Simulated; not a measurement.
All-electron atom: the bromine ion Br+ in [Ar] 3d10 4s2 4p4. All-electron calculation, scalar-relativistic Kohn-Sham, PBE, spin-polarised, spherical densities, finite nucleus; open shells are filled with parallel spins first; Fermi nuclear charge, rms radius 4.1629 fm. Program: a radial shooting solver on a logarithmic mesh with Libxc functionals.

Unscreened Slater integrals over Kohn-Sham orbitals (cm^-1). They are taken over the spin-up orbitals.

integral    value
F0(4p,4p)  101710
F2(4p,4p)   53233
F0(4p,4s)  110030
G1(4p,4s)   72877
F0(4p,3d)  132700
F2(4p,3d)   26879
G1(4p,3d)  9018.6
G3(4p,3d)  8244.4
F0(4s,4s)  121070
F0(4s,3d)  154530
G2(4s,3d)   13227
F0(3d,3d)  341270
F2(3d,3d)  162980
F4(3d,3d)  102450

Derived for the open shells (J is the average intra-shell exchange parameter used in DFT+U). 4p: J = F2/5 = 10650 cm^-1; in LS coupling 1D lies 6 F2/25 = 12780 cm^-1 above 3P.

Run time: the calculation behind this took 0.26 s on one thread (processor not recorded).
